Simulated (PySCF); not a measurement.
Level of theory: delta-SCF UKS SCAN, pcX-2 on the ionised atom, pcseg-1 elsewhere, spin-free X2C (PySCF). Geometries: PBE0-D3(BJ)/def2-SVP; isolated species, one conformer each. Kα1 is taken as the energy difference of the 1s-hole and 2p3/2-hole states at the ground state's geometry. Spin–orbit coupling isn't in the SCF: each 2p doublet comes from a relaxed spin-free hole plus a matrix of the shell (mean-field spin–orbit coupling and the ground-state 2p splitting), with 2p3/2 averaged over its two sublevels.

```csv
site,Si 2p3/2 (eV)
silicon in `CN(C)C1=C[SiH2]C=C1`,105.92
silicon in `C#C[Si@@H](C=C)[CH2][GeH3]`,106.56
silicon in `C=[C](C)[GeH2][C]#C[SiH3]`,107.02
```

Problem. What are the Si 1s binding energies, and the Kα1 emission energies that follow?

Solution. 
```csv
site,bonded to,1s (eV),2p3/2 (eV),Kα1 = 1s − 2p3/2 (eV)
silicon in `CN(C)C1=C[SiH2]C=C1`,2 C and 2 H,1845.72,105.92,1739.80
silicon in `C#C[Si@@H](C=C)[CH2][GeH3]`,3 C and H,1846.44,106.56,1739.88
silicon in `C=[C](C)[GeH2][C]#C[SiH3]`,C and 3 H,1846.84,107.02,1739.82
```

Ranges: 1s 1.12 eV, 2p3/2 1.10 eV, Kα1 0.08 eV. A straight-line fit of 1s on 2p3/2 has slope 1.02.

Run times: 3 timed runs behind this (inputs of 17 to 19 atoms) needed 1.7 to 4.1 min of wall time each, on one thread of Arm Neoverse N1 or Arm Neoverse V1. The hosts were shared with other jobs, which can slow a run.
